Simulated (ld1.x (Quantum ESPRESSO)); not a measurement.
Ru: ultrasoft pseudisation with PBE, scalar-relativistic reference atom.

Input for ld1.x (Quantum ESPRESSO) 7.5:

```
&input
   title='Ru', zed=44., rel=1, dft='PBE', iswitch=3,
   config='[Kr] 4d7 5s0.5 5p0.5',
   nld=3, rlderiv=3.85, eminld=-2.0, emaxld=5.0, deld=0.02
 /
 &inputp
   pseudotype=3, tm=.true., lloc=-1, rcloc=1.70,
   nlcc=.true., new_core_ps=.true., rcore=0.85,
   which_augfun='PSQ', rmatch_augfun_nc=.true.,
   file_pseudopw='Ru.UPF', file_wfcaegen='ae.wfc', file_wfcncgen='nc.wfc', file_beta='beta', file_chi='chi', file_wfcusgen='us.wfc'
 /
6
5S  1  0   0.50   0.00  2.75  3.00  0.0
5S  1  0   0.00   1.10  2.75  3.00  0.0
5P  2  1   0.50   0.00  2.60  3.55  0.0
5P  2  1   0.00   2.35  2.60  3.55  0.0
4D  3  2   7.00   0.00  1.80  1.90  0.0
4D  3  2   0.00   2.90  1.80  1.90  0.0
 &test
   configts(1)='4d7 5s0.5 5p0.5'
 /
```

Command:

```bash
ld1.x < Ru.in > Ru.out
```

Resulting log (shortened: banner, matrices, multipoles, cross overlaps and the repeated all-electron block are left out):

```
Program LD1 v.7.5
     --------------------------- All-electron run ----------------------------

     Ru
     scalar relativistic calculation

     atomic number is 44.00
     dft =PBE   lsd =0 sic =0 latt =0  beta=0.20 tr2=1.0E-14
     Exchange-correlation= PBE
                           (   1   4   3   4   0   0   0)
     mesh =1233 r(mesh) = 101.06970 a.u. xmin = -7.00 dx = 0.01250
     1 Ry =  13.60569312 eV, c = 137.03599908

     n l     nl                  e(Ry)          e(Ha)          e(eV)
     1 0     1S 1( 2.00)     -1612.4464      -806.2232    -21938.4509
     2 0     2S 1( 2.00)      -231.8865      -115.9433     -3154.9772
     2 1     2P 1( 6.00)      -207.6827      -103.8414     -2825.6673
     3 0     3S 1( 2.00)       -40.8851       -20.4425      -556.2701
     3 1     3P 1( 6.00)       -32.9309       -16.4655      -448.0484
     4 0     4S 1( 2.00)        -5.6758        -2.8379       -77.2227
     4 1     4P 1( 6.00)        -3.4747        -1.7374       -47.2764
     3 2     3D 1(10.00)       -20.1341       -10.0671      -273.9387
     4 2     4D 1( 7.00)        -0.4432        -0.2216        -6.0297
     5 0     5S 1( 0.50)        -0.3544        -0.1772        -4.8215
     5 1     5P 1( 0.50)        -0.0997        -0.0498        -1.3563

     final scf error:  6.3E-15 reached in  33 iterations

     Etot =   -9061.386093 Ry,   -4530.693046 Ha, -123286.438445 eV

     Ekin =    9370.388002 Ry,    4685.194001 Ha,  127490.623595 eV
     Encl =  -21856.483727 Ry,  -10928.241863 Ha, -297372.610336 eV
     Eh   =    3691.406439 Ry,    1845.703219 Ha,   50224.143197 eV
     Exc  =    -266.696806 Ry,    -133.348403 Ha,   -3628.594901 eV

     normalization and overlap integrals

     s(1S/1S) =  1.000000  <r> =   0.0334  <r2> =    0.0015  r(max) =   0.0216
     s(2S/2S) =  1.000000  <r> =   0.1457  <r2> =    0.0250  r(max) =   0.1229
     s(2P/2P) =  1.000000  <r> =   0.1270  <r2> =    0.0197  r(max) =   0.0981
     s(3S/3S) =  1.000000  <r> =   0.4027  <r2> =    0.1856  r(max) =   0.3600
     s(3P/3P) =  1.000000  <r> =   0.4030  <r2> =    0.1888  r(max) =   0.3555
     s(4S/4S) =  1.000000  <r> =   1.0191  <r2> =    1.1775  r(max) =   0.9193
     s(4P/4P) =  1.000000  <r> =   1.1286  <r2> =    1.4618  r(max) =   0.9785
     s(3D/3D) =  1.000000  <r> =   0.3841  <r2> =    0.1767  r(max) =   0.3022
     s(4D/4D) =  1.000000  <r> =   1.6860  <r2> =    3.5530  r(max) =   1.2102
     s(5S/5S) =  1.000000  <r> =   3.3341  <r2> =   12.8718  r(max) =   2.6934
     s(5P/5P) =  1.000000  <r> =   5.1610  <r2> =   31.9420  r(max) =   3.8702

     ------------------------ End of All-electron run ------------------------

     --------------------- Generating US pseudopotential ---------------------

      Generating local potential from pseudized AE potential:
      Matching radius rcloc =   1.7000

      Local pseudo, rcloc= 1.717 Estimated cut-off energy=     8.54 Ry

      Computing core charge for nlcc:

       r > 0.85 : true rho core
      Core charge pseudized with two Bessel functions
      Integrated core pseudo-charge :  12.33
      Wfc-us  5S rcutus= 2.977  Estimated cut-off energy=     5.17 Ry
      Wfc-us  5S rcutus= 2.977  Estimated cut-off energy=     8.82 Ry
      Wfc-us  5P rcutus= 3.546  Estimated cut-off energy=     5.88 Ry
      Wfc-us  5P rcutus= 3.546  Estimated cut-off energy=    12.78 Ry
      Wfc-us  4D rcutus= 1.898  Estimated cut-off energy=    32.07 Ry
      Wfc-us  4D rcutus= 1.898  Estimated cut-off energy=    58.21 Ry

     Q pseudized with Bessel functions
     Expected ecutrho=     138.3144 due to l1=  2   l2=  2

     ------------------- End of pseudopotential generation -------------------

     Computing logarithmic derivative in   3.84618
     Computing logarithmic derivative in   3.84618
     Computing the partial wave expansion
     R is outside the sphere for l=    0 j= 0.00
     R is outside the sphere for l=    0 j= 0.00
     R is outside the sphere for l=    1 j= 0.00
     R is outside the sphere for l=    1 j= 0.00
     R is outside the sphere for l=    2 j= 0.00
     R is outside the sphere for l=    2 j= 0.00

     ---------------------- Testing the pseudopotential ----------------------

     Ru
     scalar relativistic calculation

     atomic number is 44.00   valence charge is  8.00
     dft =PBE   lsd =0 sic =0 latt =0  beta=0.20 tr2=1.0E-14
     mesh =1233 r(mesh) = 101.06970 xmin = -7.00 dx = 0.01250

     n l     nl             e AE (Ry)        e PS (Ry)    De AE-PS (Ry)
     3 2     4D   1( 7.00)       -0.44317       -0.44318        0.00000
     1 0     5S   1( 0.50)       -0.35437       -0.35437        0.00000
     2 1     5P   1( 0.50)       -0.09969       -0.09969        0.00000

     eps = 9.0E-15  iter =  4

     Etot =   -9061.386093 Ry,   -4530.693046 Ha, -123286.438445 eV
     Etotps =   -55.312322 Ry,     -27.656161 Ha,    -752.562483 eV

     Ekin =      23.564184 Ry,      11.782092 Ha,     320.607052 eV
     Encl =     -87.395951 Ry,     -43.697976 Ha,   -1189.082491 eV
     Ehrt =      31.318821 Ry,      15.659411 Ha,     426.114273 eV
     Ecxc =     -31.745856 Ry,     -15.872928 Ha,    -431.924369 eV
     (Ecc =     -21.537359 Ry,     -10.768680 Ha,    -293.030699 eV)
     Epseu=       8.946479 Ry,       4.473240 Ha,     121.723051 eV

     ---------------------- End of pseudopotential test ----------------------
```

Note: ghost state, extra bound levels that the all-electron valence spectrum of the same l lacks: s at -85.4 eV. A true bound ghost makes a file unfit for plane-wave use.

Generation and configuration tests took about 2.3 s on one core of a shared server CPU.

Transferability test of the new file with ld1.x, input:

```
&input
   title='Ru', zed=44., rel=1, dft='PBE', iswitch=2,
   config='[Kr] 4d7 5s0.5 5p0.5'
 /
 &test
   file_pseudo='Ru.UPF', nconf=8,
   configts(1)='4d7 5s0.5 5p0.5',
   configts(2)='4d7 5s1 5p0',
   configts(3)='4d7 5s0 5p0',
   configts(4)='4d6 5s0 5p0',
   configts(5)='4d6 5s1 5p1',
   configts(6)='4d4 5s0 5p0',
   configts(7)='4d6 5s1 5p0',
   configts(8)='4d5 5s0 5p0'
 /
```

```bash
ld1.x < Ru.test.in > Ru.test.out
```

Pseudopotential blocks of its output, shortened (energy terms left out; the distinct warnings before each block abridged to one line each):

```
     ---------------------- Testing the pseudopotential ----------------------

     n l     nl             e AE (Ry)        e PS (Ry)    De AE-PS (Ry)
     3 2     4D   1( 7.00)       -0.44317       -0.44318        0.00000
     1 0     5S   1( 0.50)       -0.35437       -0.35437        0.00000
     2 1     5P   1( 0.50)       -0.09969       -0.09969        0.00000

     eps = 9.0E-15  iter =  4

     Etot =   -9061.386093 Ry,   -4530.693046 Ha, -123286.438445 eV
     Etotps =   -55.312322 Ry,     -27.656161 Ha,    -752.562483 eV

     ---------------------- End of pseudopotential test ----------------------

          ---------------------- Testing the pseudopotential ----------------------

     n l     nl             e AE (Ry)        e PS (Ry)    De AE-PS (Ry)
     3 2     4D   1( 7.00)       -0.38235       -0.38222       -0.00012
     1 0     5S   1( 1.00)       -0.31159       -0.31120       -0.00039
     2 1     5P   1( 0.00)       -0.06706       -0.06705       -0.00001

     eps = 5.9E-17  iter =  9

     Etot =   -9061.510603 Ry,   -4530.755302 Ha, -123288.132501 eV
     Etotps =   -55.436759 Ry,     -27.718380 Ha,    -754.255533 eV
     dEtot_ae =      -0.124511 Ry
     dEtot_ps =      -0.124437 Ry,   Delta E=      -0.000074 Ry

     ---------------------- End of pseudopotential test ----------------------

          ---------------------- Testing the pseudopotential ----------------------

     n l     nl             e AE (Ry)        e PS (Ry)    De AE-PS (Ry)
     3 2     4D   1( 7.00)       -0.92189       -0.92205        0.00016
     1 0     5S   1( 0.00)       -0.77142       -0.77295        0.00154
     2 1     5P   1( 0.00)       -0.44984       -0.45080        0.00096

     eps = 9.8E-15  iter =  7

     Etot =   -9060.974636 Ry,   -4530.487318 Ha, -123280.840289 eV
     Etotps =   -54.900371 Ry,     -27.450185 Ha,    -746.957598 eV
     dEtot_ae =       0.411457 Ry
     dEtot_ps =       0.411951 Ry,   Delta E=      -0.000495 Ry

     ---------------------- End of pseudopotential test ----------------------

          ---------------------- Testing the pseudopotential ----------------------

     n l     nl             e AE (Ry)        e PS (Ry)    De AE-PS (Ry)
     3 2     4D   1( 6.00)       -1.77401       -1.78128        0.00727  !
     1 0     5S   1( 0.00)       -1.40128       -1.40411        0.00284
     2 1     5P   1( 0.00)       -0.98924       -0.99022        0.00098

     eps = 6.2E-15  iter = 10

     Etot =   -9059.637961 Ry,   -4529.818980 Ha, -123262.653900 eV
     Etotps =   -53.560424 Ry,     -26.780212 Ha,    -728.726697 eV
     dEtot_ae =       1.748132 Ry
     dEtot_ps =       1.751898 Ry,   Delta E=      -0.003766 Ry

     ---------------------- End of pseudopotential test ----------------------

          ---------------------- Testing the pseudopotential ----------------------

     n l     nl             e AE (Ry)        e PS (Ry)    De AE-PS (Ry)
     3 2     4D   1( 6.00)       -0.67286       -0.68099        0.00812  !
     1 0     5S   1( 1.00)       -0.45387       -0.45364       -0.00023
     2 1     5P   1( 1.00)       -0.15422       -0.15392       -0.00030

     eps = 9.1E-15  iter = 12

     Etot =   -9061.095102 Ry,   -4530.547551 Ha, -123282.479317 eV
     Etotps =   -55.017960 Ry,     -27.508980 Ha,    -748.557480 eV
     dEtot_ae =       0.290991 Ry
     dEtot_ps =       0.294362 Ry,   Delta E=      -0.003372 Ry

     ---------------------- End of pseudopotential test ----------------------

          Warning: n=2, l=1 expected 0 nodes, found 1
     ---------------------- Testing the pseudopotential ----------------------

     n l     nl             e AE (Ry)        e PS (Ry)    De AE-PS (Ry)
     3 2     4D   1( 4.00)       -3.81315       -3.86752        0.05438  !
     1 0     5S   1( 0.00)       -2.89250       -2.88154       -0.01096  !
     2 1     5P   1( 0.00)       -2.32348       -2.32348        0.00000

     eps = 9.7E-16  iter = 13

     Etot =   -9054.115645 Ry,   -4527.057823 Ha, -123187.518967 eV
     Etotps =   -47.988577 Ry,     -23.994288 Ha,    -652.917849 eV
     dEtot_ae =       7.270448 Ry
     dEtot_ps =       7.323745 Ry,   Delta E=      -0.053298 Ry

     ---------------------- End of pseudopotential test ----------------------

          ---------------------- Testing the pseudopotential ----------------------

     n l     nl             e AE (Ry)        e PS (Ry)    De AE-PS (Ry)
     3 2     4D   1( 6.00)       -1.13202       -1.13901        0.00699  !
     1 0     5S   1( 1.00)       -0.86537       -0.86477       -0.00060
     2 1     5P   1( 0.00)       -0.51463       -0.51371       -0.00092

     eps = 4.0E-15  iter = 13

     Etot =   -9060.767382 Ry,   -4530.383691 Ha, -123278.020453 eV
     Etotps =   -54.690855 Ry,     -27.345428 Ha,    -744.106993 eV
     dEtot_ae =       0.618711 Ry
     dEtot_ps =       0.621467 Ry,   Delta E=      -0.002756 Ry

     ---------------------- End of pseudopotential test ----------------------

          ---------------------- Testing the pseudopotential ----------------------

     n l     nl             e AE (Ry)        e PS (Ry)    De AE-PS (Ry)
     3 2     4D   1( 5.00)       -2.74533       -2.76693        0.02160  !
     1 0     5S   1( 0.00)       -2.11289       -2.11358        0.00068
     2 1     5P   1( 0.00)       -1.61922       -1.83873        0.21951  !

     eps = 1.2E-15  iter = 13

     Etot =   -9057.387242 Ry,   -4528.693621 Ha, -123232.031306 eV
     Etotps =   -51.295960 Ry,     -25.647980 Ha,    -697.917089 eV
     dEtot_ae =       3.998851 Ry
     dEtot_ps =       4.016362 Ry,   Delta E=      -0.017511 Ry

     ---------------------- End of pseudopotential test ----------------------
```
